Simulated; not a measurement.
Computed with an electronic-structure code on PBE0-D4/def2-TZVP structures; ΔE is electronic, products minus reactants. CCSD(T)/CBS is the MP2 limit (def2-TZVPP, def2-QZVPP) plus CCSD(T) − MP2 in def2-TZVPP, frozen cores. This one scheme is used for every species. Functionals use def2-TZVPP. Scalar relativity is left out up to krypton. Each species was taken in one conformer, which may not be the lowest.

`[OH][AlH][AlH2]` + `[F][ZnH]` → `[OH][AlH][Zn][F]` + `[AlH3]`  (formal exchange of groups at the Al–Al bond)

```csv
species,r2SCAN-D4 energy (Eh)
`[OH][AlH][AlH2]`,-562.46246
`[F][ZnH]`,-1879.85101
`[OH][AlH][Zn][F]`,-2198.16015
`[AlH3]`,-244.16815
```

Q: Work out ΔE.

A: ΔE = (-2198.16015) + (-244.16815) − (-562.46246) − (-1879.85101) = -0.01483 Eh = -38.9 kJ/mol. CCSD(T)/CBS gives -40.2 kJ/mol.

Largest T1 diagnostic among the species: 0.018.

Leaving LDA and LC-ωPBE aside and taking each functional with its dispersion term where it has one, the values, not all of them listed here, spread over 13.7 kJ/mol, from ωB97M-V to HSE06-D4. LDA lies +3.6 kJ/mol from PBE without D4.

Wall-clock times of runs on species here (3 to 7 atoms): HSE06-D4/def2-TZVPP single point, 0.4 s; PBE0-D4/def2-TZVP vibrational analysis (4 runs), 6 to 97 s each. They ran on 2 threads of various AMD EPYC and Arm Neoverse processors (where recorded). Some hosts were shared with other jobs. The program was a development build.
